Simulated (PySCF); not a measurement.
# Nonlinear optical response: `C=C1C=CC(C=S)=C1`, C₇H₆S

Geometry:
```csv
atom,x (Å),y (Å),z (Å)
C1,2.456,-0.410,-0.421
C2,1.179,-0.230,-0.061
C3,0.596,-0.424,1.268
C4,-0.712,-0.139,1.209
C5,-1.052,0.256,-0.164
C6,-2.343,0.631,-0.616
S7,-3.678,0.684,0.326
C8,0.088,0.198,-0.917
H9,3.201,-0.733,0.288
H10,2.786,-0.239,-1.432
H11,1.162,-0.743,2.123
H12,-1.435,-0.176,2.002
H13,-2.434,0.898,-1.666
H14,0.186,0.426,-1.962
```

Method: PySCF 2.14.0, quadratic response wB97X-D/def2-SVPD first hyperpolarisability, Taylor convention, gas phase. Geometry: GFN2-xTB.

Problem. Give β for the processes computed.

Solution. In au, Taylor convention; the vector part is βᵢ = ⅓ Σⱼ (βᵢⱼⱼ + βⱼᵢⱼ + βⱼⱼᵢ); β∥ is 3/5 of the vector part along the dipole, the dipole points from − to +:
```
                   process  λ (nm)  β vector norm     β∥  β HRS  depolarisation ratio
           static β(0;0,0)       ∞         1043.1  572.7  428.8                  5.12
second harmonic β(−2ω;ω,ω)    1907         1173.9  645.3  483.2                  5.06
         Pockels β(−ω;ω,0)    1907         1084.1  595.5      –                     –
         Pockels β(−ω;ω,0)    1340         1128.7  620.2      –                     –
```

Second harmonics within 0.3 eV of the first excitation or beyond it are left out.

Problem. Which lowest excitations, dipole and polarisabilities go with it?

Solution. S1 2.10 eV (f = 0.000); S2 3.23 eV (f = 0.051); S3 4.39 eV (f = 0.509); dipole 4.44 D; isotropic α 118.8 au static, 119.8 au at 1907 nm, 120.9 au at 1340 nm, 123.3 au at 953.5 nm.

Run time: the PySCF run behind this (14 atoms in its input) took 39 s (wall time) on one thread of Arm Neoverse V2, with a peak memory of 0.88 GiB. The host was shared, so the time is rough.
